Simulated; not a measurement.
Reactions of `[SiH3][SiH2]O[SiH2]S`.

Calculated with an electronic-structure code (gas phase, PBE0-D4/def2-TZVP geometries, no zero-point term in ΔE). CCSD(T)/CBS adds triple-zeta CCSD(T) − MP2 to the extrapolated MP2 energy (def2 sets, frozen cores). This one scheme is used for every species. Elements past krypton have def2 core potentials. For Te outer-core shells are correlated without core-valence functions, which leaves a few kJ/mol of doubt a bond. Each species was taken in one conformer, which may not be the lowest.

(1) Order these by ΔE at CCSD(T)/CBS, lowest first. (An estimate is asked.)
A. `[SiH3][SiH2]O[SiH2]S` + H₂S → `[SiH3][SiH2]S` + `O[SiH2]S`
B. `[SiH3][SiH2]O[SiH2]S` + `OCS` → `SCO[SiH2]S` + `O[SiH2][SiH3]`
C. `[SiH3][SiH2]O[SiH2]S` + `CC` → `CC[SiH2][SiH3]` + `O[SiH2]S`
D. `[SiH3][SiH2]O[SiH2]S` + `C[SiH2][TeH]` → `C[SiH2][Te][SiH3]` + `[SiH3]O[SiH2]S`
E. `[SiH3][SiH2]O[SiH2]S` + `CNC` → `CN(C)[SiH2]S` + `O[SiH2][SiH3]`
F. `[SiH3][SiH2]O[SiH2]S` + `O[SiH3]` → `[SiH3]O[SiH2]S` + `O[SiH2][SiH3]`
G. `[SiH3][SiH2]O[SiH2]S` + `[NH2][AlH][OH]` → `[NH2][AlH][O][SiH2][SiH3]` + `O[SiH2]S`
H. `[SiH3][SiH2]O[SiH2]S` + `CBO` → `CBO[SiH2][SiH3]` + `O[SiH2]S`

Largest T1 diagnostic: 0.013, for `CBO[SiH2][SiH3]`.

Answers

(1) D (-0.73 eV), G (-0.08 eV), F (+0.02 eV), B (+0.12 eV), H (+0.26 eV), A (+0.44 eV), E (+0.60 eV), C (+1.11 eV).

Wall-clock times of runs on species here (3 to 14 atoms): PBE0-D4/def2-TZVP relaxation (19 runs), 0.6 s to 3.9 min each; PBE0-D4/def2-TZVP vibrational analysis (15 runs), 2.9 s to 4.1 min each. They ran on 2 to 4 threads of various AMD EPYC, Arm Neoverse and Intel Xeon processors (where recorded). Some hosts were shared, so the times are rough. The program was a development build.
